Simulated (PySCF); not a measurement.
**Correlation energy of Al (aluminium, neutral)**

[Ne] 3s2 3d1, 2D determinant (an excited configuration). All numbers are calculated (PySCF 2.14, the spin-free X2C one-electron Hamiltonian (Gaussian nucleus), in aug-cc-pVDZ-DK). Frozen: [Ne]; 3 electrons correlated.

```json
{"level": "CCSD", "correlation energy (mhartree)": "-64.21"}
{"level": "(T)", "correlation energy (mhartree)": "-7.05"}
{"level": "CCSD(T)", "correlation energy (mhartree)": "-71.26"}
{"level": "CCSDT", "correlation energy (mhartree)": "-73.49"}
{"level": "FCI", "correlation energy (mhartree)": "-73.49"}
```

Diagnostics: T1 = 0.050, D1 = 0.1172, largest double amplitude 0.449, weight of the Hartree-Fock determinant in FCI 0.5099 (5082 determinants).

The outer electron is Rydberg-like, and this basis confines it to a smaller radius and binds it less than a complete one would. T1 exceeds 0.03, a sign that the reference determinant is poor. A double-excitation amplitude exceeds 0.15, a sign of near-degeneracy.

Cost of the coupled-cluster step: roughly 0.16 core-seconds, for 3 correlated electrons.

Iterations:

```
CC2 = 0
CCSD nocc = (np.int64(2), np.int64(1)), nmo = (22, 22)
frozen orbitals [[0, 1, 2, 3, 4], [0, 1, 2, 3, 4]]
max_cycle = 100
direct = 0
conv_tol = 1e-08
conv_tol_normt = 1e-06
diis_space = 8
diis_start_cycle = 0
Init t2, MP2 energy = -0.0309121533283474
Init E_corr(UCCSD) = -0.0309121533293824
cycle = 1  E_corr(UCCSD) = -0.0420913571083326  dE = -0.0111792038  norm(t1,t2) = 0.0928379
cycle = 2  E_corr(UCCSD) = -0.0471886511451625  dE = -0.00509729404  norm(t1,t2) = 0.0673533
cycle = 3  E_corr(UCCSD) = -0.0562518396440774  dE = -0.0090631885  norm(t1,t2) = 0.05707
cycle = 4  E_corr(UCCSD) = -0.0563550759813155  dE = -0.000103236337  norm(t1,t2) = 0.0757236
cycle = 5  E_corr(UCCSD) = -0.0623994854401851  dE = -0.00604440946  norm(t1,t2) = 0.456318
cycle = 6  E_corr(UCCSD) = -0.0646096962221413  dE = -0.00221021078  norm(t1,t2) = 0.0118169
cycle = 7  E_corr(UCCSD) = -0.0652935109284676  dE = -0.000683814706  norm(t1,t2) = 0.104036
cycle = 8  E_corr(UCCSD) = -0.0631243331011751  dE = 0.00216917783  norm(t1,t2) = 0.00615023
cycle = 9  E_corr(UCCSD) = -0.0649880047690708  dE = -0.00186367167  norm(t1,t2) = 0.004954
cycle = 10  E_corr(UCCSD) = -0.0640599236548123  dE = 0.000928081114  norm(t1,t2) = 0.00373194
cycle = 11  E_corr(UCCSD) = -0.0642276154048897  dE = -0.00016769175  norm(t1,t2) = 0.000684241
cycle = 12  E_corr(UCCSD) = -0.0642062996180018  dE = 2.13157869e-05  norm(t1,t2) = 0.000114352
cycle = 13  E_corr(UCCSD) = -0.0642064405204219  dE = -1.4090242e-07  norm(t1,t2) = 0.000272995
cycle = 14  E_corr(UCCSD) = -0.0642066058653288  dE = -1.65344907e-07  norm(t1,t2) = 0.00189516
cycle = 15  E_corr(UCCSD) = -0.0642063259775412  dE = 2.79887788e-07  norm(t1,t2) = 5.6265e-05
cycle = 16  E_corr(UCCSD) = -0.064206199896697  dE = 1.26080844e-07  norm(t1,t2) = 8.98607e-05
cycle = 17  E_corr(UCCSD) = -0.0642061901252905  dE = 9.77140649e-09  norm(t1,t2) = 5.03948e-05
cycle = 18  E_corr(UCCSD) = -0.0642062166416406  dE = -2.65163501e-08  norm(t1,t2) = 6.0508e-05
cycle = 19  E_corr(UCCSD) = -0.0642061893608265  dE = 2.72808141e-08  norm(t1,t2) = 4.755e-05
cycle = 20  E_corr(UCCSD) = -0.0642063062593151  dE = -1.16898489e-07  norm(t1,t2) = 4.80937e-05
cycle = 21  E_corr(UCCSD) = -0.0642063344730579  dE = -2.82137428e-08  norm(t1,t2) = 2.92061e-05
cycle = 22  E_corr(UCCSD) = -0.0642061699857562  dE = 1.64487302e-07  norm(t1,t2) = 1.35834e-05
cycle = 23  E_corr(UCCSD) = -0.0642061395957851  dE = 3.03899711e-08  norm(t1,t2) = 4.4209e-06
cycle = 24  E_corr(UCCSD) = -0.064206124994837  dE = 1.46009481e-08  norm(t1,t2) = 1.0769e-06
cycle = 25  E_corr(UCCSD) = -0.0642061285301436  dE = -3.53530662e-09  norm(t1,t2) = 7.86712e-07
UCCSD converged
E(UCCSD) = -242.1910703416153  E_corr = -0.06420612853014361
UCCSD(T) correction = -0.00704699453516732
```
